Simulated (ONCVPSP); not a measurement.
## PBE ONCV dataset for dysprosium (Dy), scalar-relativistic all-electron reference.

Input for ONCVPSP 4.0.1:

```
# ATOM AND REFERENCE CONFIGURATION
# atsym  z   nc   nv     iexc    psfile
  Dy 66.00   11    3        4      upf
#
#   n    l    f
    1    0    2.00
    2    0    2.00
    2    1    6.00
    3    0    2.00
    3    1    6.00
    3    2   10.00
    4    0    2.00
    4    1    6.00
    4    2   10.00
    5    0    2.00
    5    1    6.00
    4    3   10.00
    5    2    0.50
    6    0    1.50
#
# PSEUDOPOTENTIAL AND OPTIMIZATION
# lmax
    3
#
#   l,   rc,      ep,       ncon, nbas, qcut
    0    2.90    0.00    5    8    2.50
    1    3.05    0.42    3    8    2.30
    2    3.40    0.00    3    7    4.80
    3    0.65    0.00    4    8   19.30
#
# LOCAL POTENTIAL
# lloc, lpopt,  rc(5),   dvloc0
    3    5    0.65    0.00
#
# VANDERBILT-KLEINMAN-BYLANDER PROJECTORs
# l, nproj, debl
    0    3    3.50
    1    2    3.70
    2    2    1.80
    3    0    3.70
#
# MODEL CORE CHARGE
# icmod, fcfact, rcfact
    3    2.75    1.05
#
# LOG DERIVATIVE ANALYSIS
# epsh1, epsh2, depsh
   -2.00    5.00    0.02
#
# OUTPUT GRID
# rlmax, drl
    6.00    0.01
#
# TEST CONFIGURATIONS
# ncnf
    4
# nvcnf
#   n    l    f
    3
    4    3   10.00
    5    2    0.00
    6    0    2.00
#
    3
    4    3   10.00
    5    2    0.00
    6    0    1.00
#
    3
    4    3   10.00
    5    2    0.00
    6    0    0.00
#
    4
    4    3   10.00
    5    2    0.00
    6    0    1.00
    6    1    1.00
#
```

Command:

```bash
oncvpsp.x < Dy.dat > Dy.out
```

Resulting log (shortened: citation, most of the input echo, consistency checks and plot data are left out):

```
ONCVPSP  (Optimized Norm-Conservinng Vanderbilt PSeudopotential)
scalar-relativistic version 4.0.1

sratom123: lschfb convergence ERROR n,l,iter=   4   3   4
```

The run stopped because the all-electron bound-state solver failed for one shell.

The run took about 0.05 s on one core of a shared server CPU.
